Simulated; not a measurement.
`NB(O)CO` + `OBO` → `OBOCO` + `NBO`  (substitution at a C–B bond)

Computed with an electronic-structure code on PBE0-D4/def2-TZVP structures; ΔE is electronic, products minus reactants. CBS: MP2 limit from def2 TZ/QZ plus the TZ coupled-cluster correction, frozen cores. This one scheme is used for every species. Functionals use def2-TZVPP. One conformer a species, not always the lowest.

(1) Is it downhill or uphill in electronic energy at CCSD(T)/CBS, and by how much? (An estimate is asked.)

(2) What do these levels give: PBE-D4, PBE0-D4, ωB97M-V, B2PLYP, PBE, r2SCAN, PBE0, HF/def2-TZVPP, MP2/def2-TZVPP, CCSD/def2-TZVPP, HF/def2-QZVPP, HF/CBS(def2)? (Estimate.)

Largest T1 diagnostic among the species: 0.013.

Results:

(1) The program gave: Uphill: ΔE = +0.45 eV.

(2) The calculation gave: PBE-D4 0.42, PBE0-D4 0.44, ωB97M-V 0.43, B2PLYP 0.39, PBE 0.41, r2SCAN 0.41, PBE0 0.43, HF/def2-TZVPP 0.29, MP2/def2-TZVPP 0.44, CCSD/def2-TZVPP 0.41, HF/def2-QZVPP 0.29, HF/CBS(def2) 0.29 eV.

In def2-TZVPP, CCSD(T) changes the Hartree–Fock value by +0.11 eV (the triples alone add −0.00 eV) and MP2 changes it by +0.14 eV.

Wall times of runs on species here (6 to 11 atoms): PBE-D4/def2-TZVPP single point (4 runs), 1 to 3 s each; PBE0-D4/def2-TZVP vibrational analysis (2 runs), 62 s to 1.9 min each. They ran on 2 to 4 threads of various AMD EPYC, Arm Neoverse and Intel Xeon processors (where recorded). Some hosts were shared, and the program was a development build.
